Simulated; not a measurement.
C2H8InNO2 (`C[N](C)[In]([OH])[OH]`). Total charge 0; spin multiplicity 1. In: def2 effective core potential.

Z-matrix (Å, degrees):
```
C
N 1 1.437
H 1 1.101 2 111.5
H 1 1.093 2 111.4 3 -119.8
H 1 1.101 2 112.0 3 119.9
C 2 1.440 1 113.6 3 -59.8
In 2 1.995 1 123.9 3 124.0
H 6 1.101 2 111.8 1 -59.9
H 6 1.101 2 111.3 1 59.9
H 6 1.092 2 111.2 1 179.8
O 7 1.976 2 119.1 1 178.3
O 7 1.984 2 125.4 1 -3.0
H 11 0.960 7 111.6 2 179.0
H 12 0.960 7 113.4 2 1.1
```

**Question.** What are the harmonic wavenumbers in cm⁻¹ at PBE0-D4/def2-TZVP (finite differences of forces, unscaled)? (Estimate.)

**Answer.** Computed: 25, 63, 66, 117, 119, 216, 231, 237, 254, 286, 295, 527, 598, 611, 801, 832, 1011, 1094, 1119, 1150, 1245, 1294, 1444, 1463, 1468, 1473, 1500, 1516, 2963, 2969, 2996, 3007, 3094, 3113, 3890, 3894.

**Question.** Is this a minimum?

**Answer.** Yes, all 36 modes are real.

**Question.** Give the ideal-gas thermochemistry at 298.15 K and 1 bar (rigid rotor, harmonic oscillator; point group Cs, symmetry number 1).

**Answer.** Zero-point energy 281.0 kJ/mol; H(298) − E = 311.0 kJ/mol; entropy 434.3 J/(mol·K), of which translation 174.5, rotation 118.7, vibration 141.1; G(298) − E = 181.5 kJ/mol. Modes under 100 cm⁻¹ are hindered rotations or soft bends, so the harmonic entropy is rough.

Wall-clock times of runs on this molecule (14 atoms): PBE0-D4/def2-TZVP relaxation, 3.3 min; PBE0-D4/def2-TZVP vibrational analysis, 6.2 min. They ran on 4 threads of Arm Neoverse V2. The hosts were shared, so the times are rough. The program was a development build.
